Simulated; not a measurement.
Consider the formal exchange of groups at a B–C bond: `B[C](=C)[AlH][F]` + `B1C=C1` → `BC1=CB1` + `C=[CH][AlH][F]`.

Gas-phase electronic energies from the program, PBE0-D4/def2-TZVP geometries. CBS: MP2 limit from def2 TZ/QZ plus the TZ coupled-cluster correction, frozen cores. This one scheme is used for every species. DFT in def2-TZVPP. HSE06 is defined as in plane-wave codes. One conformer a species, not always the lowest.

**Question.** Is it downhill or uphill in electronic energy at CCSD(T)/CBS, and by how much? (Best estimate.)

**Answer.** Computed: Downhill: ΔE = -36.8 kJ/mol.

**Question.** What do these levels give: LDA (SPW92), r2SCAN0-D4, HSE06-D4, BHLYP-D4, ωB97M-V, SCS-MP2/def2-TZVPP? (Estimate.)

**Answer.** The program gave: LDA (SPW92) -67.4, r2SCAN0-D4 -43.8, HSE06-D4 -45.3, BHLYP-D4 -24.6, ωB97M-V -38.9, SCS-MP2/def2-TZVPP -30.9 kJ/mol.

Largest T1 diagnostic among the species: 0.013.

From BLYP to BHLYP (50 % exact exchange), in def2-TZVPP and without D4, ΔE moves by +18.5 kJ/mol. At CCSD(T), def2-SVP lies +4.0 kJ/mol from the extrapolated value and def2-TZVPP +0.7 kJ/mol.

Wall times of runs on species here (6 to 10 atoms): BHLYP-D4/def2-TZVPP single point (4 runs), 0.9 to 2.5 s each; PBE0-D4/def2-TZVP vibrational analysis (4 runs), 16 s to 2.1 min each. They ran on 2 threads of various AMD EPYC, Arm Neoverse and Intel Xeon processors (where recorded). Some hosts were shared, and the program was a development build.
